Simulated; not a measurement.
The numbers below are computed, except where a source is named.
These are the eigenvalues of the occupied orbitals of an atom or ion with whole-number occupations (eV). Code: a radial shooting solver on a logarithmic mesh with Libxc functionals. Model: scalar-relativistic Kohn-Sham, LDA (Slater exchange, Perdew-Wang correlation), spin-polarised, spherical densities, point nucleus.

orbital  eigenvalue
1s up     -128922.3
1s down   -128922.2
2s up     -24535.01
2s down   -24534.94
2p up     -20051.72
2p down   -20051.65
3s up     -6306.201
3s down   -6305.521
3p up     -5075.666
3p down   -5074.958
3d up     -4082.627
3d down   -4082.043
4s up     -1672.551
4s down   -1672.025
4p up     -1271.578
4p down   -1271.086
4d up     -894.3188
4d down   -893.7770
4f up     -503.1418
4f down   -502.4028
5s up     -407.2487
5s down   -404.9998
5p up     -280.1637
5p down   -277.3917
5d up     -153.3889
5d down   -150.1859
6s up      -84.8930
6s down    -81.7903
6p up      -52.2296
6p down    -49.6397
5f up      -36.8497
6d up      -22.7179
7p up      -14.6738

Which element is it, and in what charge state? The configuration may be excited. Open shells, if any, are filled with parallel spins first.

Answer. Z = 96, curium, charge +2: Cm2+ in [Rn] 5f5 6d1 7p2. The list shows which subshells hold electrons but not how many an open one holds; the 1s level, -4737.8 hartree, gives Z - s = 97.3 by -(Z - s)^2/2, which with screening and relativity narrows Z to a few neighbours, and the depths of the outer levels then fix element, charge and occupations together.

Timing: the calculation behind this took 0.42 s on one thread (processor not recorded).
